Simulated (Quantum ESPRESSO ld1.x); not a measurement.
Task: The mean radii <r> (bohr) of the occupied orbitals of an atom or ion are listed with their occupations. All-electron calculation, scalar-relativistic Kohn-Sham, LDA (Slater exchange, Perdew-Wang correlation), spin-polarised, spherical densities, point nucleus. Program: ld1.x of Quantum ESPRESSO 7.5.

orbital  occ.      <r>
1s up       1  0.01138
1s down     1  0.01138
2s up       1  0.04778
2s down     1  0.04778
2p up       3  0.04635
2p down     3  0.04635
3s up       1   0.1239
3s down     1   0.1239
3p up       3   0.1312
3p down     3   0.1312
3d up       5   0.1202
3d down     5   0.1202
4s up       1   0.2655
4s down     1   0.2655
4p up       3   0.2919
4p down     3   0.2919
4d up       5   0.3014
4d down     5   0.3014
4f up       7   0.2898
4f down     7   0.2898
5s up       1   0.5339
5s down     1   0.5339
5p up       3   0.6103
5p down     3   0.6102
5d up       5   0.7022
5d down     5   0.7018
6s up       1    1.164
6s down     1    1.163
6p up       3    1.477
6p down     2    1.477
5f up       7   0.9785
5f down     7   0.9747
7s up       1    3.058
7s down     1    3.043
7p up       2    4.475

Name the element and its charge. Open shells, if any, are filled with parallel spins first.

Result: Z = 103, lawrencium, charge 0: Lr in [Hg] 5f14 6p5 7s2 7p2. The 1s radius gives Z: for a bare nucleus <r> = (2 gamma + 1)/(2Z) with gamma = sqrt(1 - (Z/c)^2), 0.01126 bohr for Z = 103, and screening makes it slightly larger (0.01138 here). The occupations add up to 103, and the charge is Z minus that.

The run behind this took 1.7 s of wall time on one thread (processor not recorded).
